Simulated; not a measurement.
Polarisabilities and homonuclear dispersion coefficients (atomic units). Code: a radial shooting solver on a logarithmic mesh with Libxc functionals. Model: scalar-relativistic Kohn-Sham, LB94 model potential, spin-polarised, spherical densities, finite nucleus; open shells are filled with parallel spins first (spin-orbit coupling, left out, can overturn this in heavy ions); Fermi nuclear charge, rms radius of each element as measured or else 0.836 A^(1/3) + 0.57 fm. Response by self-consistent Sternheimer equations with the Hartree and adiabatic LDA kernel, the relativistic mass of each level held fixed and spin-orbit coupling left out. For heavy and open-shell atoms this level of theory can miss by tens of per cent. "Uncoupled" leaves out the induced potential. Quadrupole and octupole values are given only where no p, d or f shell is open.

species      configuration  alpha1 (bohr^3)  alpha1, uncoupled  alpha2 (bohr^5)  alpha3 (bohr^7)     C6     C8  recommended alpha1
Xe                    [Xe]            27.03              45.05            201.9             3152  284.1  11210       27.32 +/- 0.2
Br+      [Ar] 3d10 4s2 4p4            12.18              18.77                -                -  74.70      -                   -
Cm        [Rn] 5f7 6d1 7s2            93.92              174.2                -                -   1320      -          144 +/- 25
Pt       [Xe] 4f14 5d9 6s1            30.89              58.34                -                -  283.2      -            48 +/- 4
As+      [Ar] 3d10 4s2 4p2            15.55              23.63                -                -  91.30      -                   -
S3+           [Ne] 3s2 3p1            5.163              8.733                -                -  13.43      -                   -
Sn       [Kr] 4d10 5s2 5p2            49.97              74.12                -                -  508.9      -            53 +/- 6
Ni3+              [Ar] 3d7            1.661              2.054                -                -  3.954      -                   -
Sc+           [Ar] 3d1 4s1            45.54              59.95                -                -  274.3      -                   -
Ne+           [He] 2s2 2p5            1.324              1.569                -                -  2.290      -                   -

Recommended values: Schwerdtfeger and Nagle, table of static dipole polarisabilities (2023 update), measured or computed.

Timing: 10 timed runs behind this needed 0.34 to 5.2 s of wall time each (median 1 s), on one thread (processor not recorded).
